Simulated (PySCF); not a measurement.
Constitutional and geometric isomers with formula C3H8Si. Gas-phase values, no solvent. One relaxed conformer stands for each flexible species; it need not be the lowest. Strings in code marks are SMILES.

These are PBE-D3(BJ)/def2-TZVP // PBE0-D3(BJ)/def2-TZVP (PySCF) values and carry that method's errors. All candidates: neutral, multiplicity 1. Excitations are Tamm–Dancoff values on a coarser integration grid. The basis has no diffuse functions, so Rydberg states are missing or too high.

```json
{
 "T1 excitation (TDA)": "4.17 eV",
 "LUMO": "-1.38 eV",
 "HOMO–LUMO gap": "5.03 eV"
}
```

**Question.** Name which member has these values.
A) `C/C=[SiH]\C`
B) `C/C=[SiH]/C`
C) `C/C=C\[SiH3]`
D) `CCC=[SiH2]` (C–C–C–Si torsion 119°)

**Answer.** C, `C/C=C\[SiH3]`. The others give `CCC=[SiH2]` (C–C–C–Si torsion 119°): 2.54 eV, -1.87 eV, 3.39 eV; `C/C=[SiH]\C`: 2.72 eV, -1.31 eV, 3.56 eV; `C/C=[SiH]/C`: 2.70 eV, -1.33 eV, 3.53 eV
